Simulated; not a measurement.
Cm2+, configuration [Rn] 5f7.5 7s0.5 (fractional occupations, a model configuration). Method: Dirac Kohn-Sham, PBE, spin-unpolarised, spherical densities, point nucleus; open shells are shared between the two j in proportion to 2j + 1; computed with a radial shooting solver on a logarithmic mesh with Libxc functionals.

Unscreened Slater integrals over Kohn-Sham orbitals (hartree). Large and small components are both included.

\begin{tabular}{lr}
integral & value \\ \hline
F0(7s1/2,7s1/2) & 0.26881 \\
F0(7s1/2,5f7/2) & 0.33619 \\
G3(7s1/2,5f7/2) & 0.023626 \\
F0(7s1/2,5f5/2) & 0.33725 \\
G3(7s1/2,5f5/2) & 0.022142 \\
F0(7s1/2,6p3/2) & 0.32340 \\
G1(7s1/2,6p3/2) & 0.042997 \\
F0(5f7/2,5f7/2) & 0.72617 \\
F2(5f7/2,5f7/2) & 0.35503 \\
F4(5f7/2,5f7/2) & 0.22981 \\
F6(5f7/2,5f7/2) & 0.16800 \\
F0(5f7/2,5f5/2) & 0.73707 \\
F2(5f7/2,5f5/2) & 0.36082 \\
F4(5f7/2,5f5/2) & 0.23375 \\
G2(5f7/2,5f5/2) & 0.36033 \\
G4(5f7/2,5f5/2) & 0.23350 \\
G6(5f7/2,5f5/2) & 0.17078 \\
F0(5f7/2,6p3/2) & 0.57821 \\
F2(5f7/2,6p3/2) & 0.25398 \\
G2(5f7/2,6p3/2) & 0.16949 \\
G4(5f7/2,6p3/2) & 0.12418 \\
F0(5f5/2,5f5/2) & 0.74843 \\
F2(5f5/2,5f5/2) & 0.36715 \\
F4(5f5/2,5f5/2) & 0.23813 \\
F0(5f5/2,6p3/2) & 0.58319 \\
F2(5f5/2,6p3/2) & 0.25212 \\
G2(5f5/2,6p3/2) & 0.16296 \\
G4(5f5/2,6p3/2) & 0.12020 \\
F0(6p3/2,6p3/2) & 0.51352 \\
F2(6p3/2,6p3/2) & 0.28071 \\
\end{tabular}

Run time: the run behind this took 0.34 s of wall time on one thread (processor not recorded).
